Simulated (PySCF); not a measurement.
Species: Ag(PMe3)Me, C₄H₁₂AgP (singlet state).
Geometry (PBE0-D3(BJ)/def2-SVP, Å), atoms numbered from 1 in this order:
```
atom  x, y, z in Å
Ag1    0.002    0.007   -1.796
P2    -0.009    0.006    0.602
C3     1.635    0.163    1.395
C4    -0.973    1.344    1.401
C5    -0.691   -1.506    1.377
H6     1.560    0.137    2.493
H7     2.098    1.111    1.083
H8     2.282   -0.658    1.053
H9    -0.579    2.317    1.076
H10   -2.022    1.279    1.076
H11   -0.926    1.280    2.499
H12   -1.733   -1.642    1.053
H13   -0.116   -2.379    1.036
H14   -0.655   -1.454    2.477
C15    0.017    0.003   -3.887
H16   -1.010    0.020   -4.290
H17    0.517   -0.897   -4.284
H18    0.547    0.884   -4.284
```

Method used: PySCF, PBE0-D3(BJ)/def2-SVP geometry optimisation, gas phase, def2 core potentials past Kr.

(1) Which atoms are bound to Ag1, and at what distances?

(2) What is the shape at Ag1?

(3) What are the other bond lengths?

(4) Give some angles away from the centre.

## Answers

(1) 2 atoms: C15 2.091 Å, P2 2.399 Å. The nearest atom not counted as bound is H16, at 2.69 Å (others tie with it).

(2) Linear: angle 179.8°.

(3) P2–C3, P2–C4, P2–C5 1.832 Å; C3–H6 and 8 like bonds 1.100 Å; C15–H16, C15–H17, C15–H18 1.103 Å.

(4) Ag1–P2–C3 115.4°, C3–P2–C4 102.8°.

Point group: near C3v, missed by 0.25 Å at most; the miss may be what the optimiser left on a soft mode (C3 holds within 0.08 Å). Charge 0, singlet. Not checked by PBE0-D3(BJ)/def2-SVP frequencies.

Cost: the PBE0-D3(BJ)/def2-SVP geometry optimisation behind this (18 atoms in its input) needed 95 s on one thread of Arm Neoverse V1, with a peak memory of 0.71 GiB. The host was shared with other jobs.
